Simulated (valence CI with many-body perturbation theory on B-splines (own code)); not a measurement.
## No³⁷⁺: key properties

Method: relativistic CI+MBPT: five valence electrons over a frozen Dirac-Fock core [Kr] 4d10 4f14, a basis of 9 s, 9 p, 8 d, 6 f, 3 g, 1 h functions for each j, with the one-electron correlation potential Σ1, the two-electron term Σ2, the three-electron term Σ3, Breit, model QED; selected CI, second order for the rest, scaled by the run's own slope (own B-spline code, finite nucleus).

The last digits are not significant, and no measured levels were compared; by estimate large intervals hold to a few tenths of a per cent, small ones and those within an open d or f shell to about a per cent. The list stops below the first excitations out of the core.

Levels are named by their leading jj configuration (3d3/2^4 stands for four electrons in 3d with j = 3/2), which in mixed levels can hold well under half, so a name can repeat and another be missing.

Rates and lifetimes use the calculated energies. Strong lines usually hold to 10 to 20 %, long lifetimes can be off by a factor of two.

Q: What is the ground level?

A: (5s^2 5p1/2^2 5p3/2) J=3/2, composition 48 % 5s2 5p3 2P° + 27 % 5s2 5p3 2D° + 24 % 5s2 5p3 4S°, g = 1.346.

Q: Name the longest-lived excited levels whose lifetime is computed, and their main decay.

A: (5s^2 5p1/2 5p3/2^2) J=5/2 at 1126800 cm⁻¹ lives 110 ns, mostly by E2 to (5s^2 5p1/2^2 5p3/2) J=3/2; (5s^2 5p1/2 5p3/2^2) J=1/2 at 1168400 cm⁻¹ lives 58.7 ns, mostly by M1 to (5s^2 5p1/2^2 5p3/2) J=3/2; (5s^2 5p1/2 5p3/2^2) J=3/2 at 1095400 cm⁻¹ lives 42.2 ns, mostly by M1 to (5s^2 5p1/2^2 5p3/2) J=3/2.

Q: Among levels below 2157500 cm⁻¹, which E1 lines absorb most strongly from the ground level?

A: to (5s 5p1/2^2 5p3/2^2) J=3/2 at 5.229 nm, f = 0.544; to (5s^2 5p1/2^2 5d5/2) J=5/2 at 7.459 nm, f = 0.541; to (5s 5p1/2^2 5p3/2^2) J=5/2 at 5.509 nm, f = 0.202.

Q: What is the ionisation energy?

A: 1339.1 eV; NIST lists 1350 ± 70 eV (theoretical).

Q: How well does LS coupling describe the low levels?

A: Among the lowest 9 levels the leading LS term, summed over configurations, holds 62 % on average. For single configurations the figures are 62 % in LS and 98 % in jj coupling. Terms mix most in the J = 5/2 level at 1340600 cm⁻¹, where the leading one holds 34 %.

Run time: the run behind this needed 92 s of wall time on one thread of Arm Neoverse V2. The host was shared with other jobs, which can slow a run.
